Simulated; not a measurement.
# Ligand exchange: C4H9Br + C2H9NSi → C4H11N + C2H7BrSi

Species: C4H9Br (1-bromobutane) `CCCCBr`, singlet; C2H9NSi `CC[SiH2]N`, singlet; C4H11N `CCCCN`, singlet; C2H7BrSi `CC[SiH2]Br`, singlet. The partners trade Br for NH2: C–Br and Si–NH2 bonds give way to C–NH2 and Si–Br.

Shapes, held fixed at every level: PBE0-D4/def2-TZVP. Flexible molecules stand in one conformer, not always the lowest. Programs: an electronic-structure code. Electronic energies: no zero-point or thermal term.

Q: Estimate ΔE of this reaction.

A: The highest level, CCSD(T)/def2-TZVPP, gives ΔE = -21.9 kJ/mol; the levels span -26.9 to -21.0. The column of differences is taken from that level and isn't an error. No measured value is set beside it here. Relativity is left out for Br. Outer-core shells of Br are correlated, in sets that cover them unevenly.

```csv
level,kind,ΔE (kJ/mol),less CCSD(T)/def2-TZVPP
HF/def2-TZVPP,Hartree–Fock,-26.9,-5.0
PBE-D4/def2-TZVPP,GGA,-26.5,-4.6
r2SCAN-D4/def2-TZVPP,meta-GGA,-24.5,-2.6
B3LYP-D4/def2-TZVPP,global hybrid,-22.0,-0.1
wB97X-V/def2-TZVPP,range-separated hybrid,-26.7,-4.8
MP2/def2-TZVPP,perturbation theory,-21.0,+0.9
CCSD(T)/def2-TZVPP,coupled cluster or CI,-21.9,0.0
```

Time and hardware: 23 timed runs behind this (inputs of 11 to 16 atoms) took 1.8 s to 2.9 min of wall time each (median 6 s), on 2 to 4 threads of various AMD EPYC, Arm Neoverse and Intel Xeon processors, plus one NVIDIA H100 GPU for 6 of the runs. The hosts and some GPUs were shared, so the times are rough. The program was a development build.
